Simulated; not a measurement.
Species: BBr3, charge 0, singlet. BBr3 (tribromoborane, SMILES BrB(Br)Br).
B3LYP-D3(BJ)/def2-TZVP minimum from the program:
```
B
Br 1 1.9073
Br 1 1.9073 2 120.00
Br 1 1.9073 2 120.00 3 -180.00
```

Atomisation energy term by term, kcal/mol (programs: the program). Radicals and triplets start from unrestricted determinants; spin-orbit coupling is neglected. Correlated methods leave the cores frozen (noble-gas shells, and filled d and f shells in the p block). No relativity. CBS(X,Y): correlation extrapolated as X^-3, Hartree-Fock from the larger set (Q,5: extrapolated as (X+1)exp(-9√X)). A bracket is a step between two methods taken in the basis named. Where a partner has so few electrons that a lower coupled-cluster level is exact, that level stands in. Spin-orbit terms, left out, reach several kcal/mol for Br and I, and more for heavier atoms.

```json
[
 {"term": "Hartree-Fock", "basis": "CBS(cc-pVQZ,cc-pV5Z)", "kcal/mol": "198.10"},
 {"term": "CCSD correlation", "basis": "CBS(cc-pVQZ,cc-pV5Z)", "kcal/mol": "66.97"},
 {"term": "(T)", "basis": "CBS(cc-pVQZ,cc-pV5Z)", "kcal/mol": "9.99"},
 {"term": "CCSDT(Q) - CCSD(T)", "basis": "cc-pVTZ", "kcal/mol": "0.02"},
 {"term": "minus zero-point energy", "basis": "B3LYP-D3(BJ)/def2-TZVP, harmonic", "kcal/mol": "-3.69"},
 {"term": "sum: D0", "basis": "", "kcal/mol": "271.4"}
]
```

The step beyond CCSD(T) by other levels: CCSDT(Q) in cc-pVDZ 0.29 kcal/mol.
